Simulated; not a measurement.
Numerical settings for neutral meitnerium, [Rn] 5f14 6d7 7s2. All-electron calculation, Dirac Kohn-Sham, PBE, spin-unpolarised, spherical densities, point nucleus; open shells are shared between the two j in proportion to 2j + 1. Program: a radial shooting solver on a logarithmic mesh with Libxc functionals. The defaults (mesh step 0.008 in ln r, mesh end at 40 bohr or more with all orbitals vanishing there, Anderson mixing 0.5 over 9 steps, residual threshold near 1e-9 with the energy settled to 1e-9 hartree or 1e-11 of itself, here a cap of 68 iterations) give E = -44067.747 hartree and 6d5/2 at -5.077 eV in 15 iterations. Run on one thread of a shared host, so times are rough (Arm Neoverse N1): 0.31 s of CPU time, 0.31 s wall, 15 iterations on 2728 mesh points. Changes against that run (0 stands for a change within the tolerance of the run):

setting                     iterations         converged  E (mhartree)  e(6d5/2) (meV)  CPU (s)
mesh step in ln r 0.05              15               yes        +0.869         -0.0399     0.08
mesh step in ln r 0.08               2                no      diverged               -     0.09
mesh step in ln r 0.12               4                no      diverged               -     0.02
mesh end (bohr) 8                   15               yes         +1.59           +85.4     0.29
mesh end (bohr) 3                   14  level above zero     +2.79e+03       +1.97e+04     0.22
residual threshold 0.001            10               yes             0           -1.63     0.24
residual threshold 1e-05            11               yes             0          -0.254     0.26
mixing 1.5                          15               yes             0               0     0.32
linear mixing, mixing 0.05          68                no         +2.09            -116      1.1
linear mixing, mixing 0.2           68                no             0               0     0.97
mixing history 20                   21               yes             0               0     0.38
iteration cap 8                      8                no             0           -7.18     0.18

Settled on a wrong energy, with an occupied level pushed above zero by the early mesh end: mesh end (bohr) 3 (+2.79 hartree). Apart from these: settings that end as converged yet miss the energy by more than 1 mhartree: mesh end (bohr) 8 (+0.00159 hartree). A mesh that ends early acts as a hard wall.
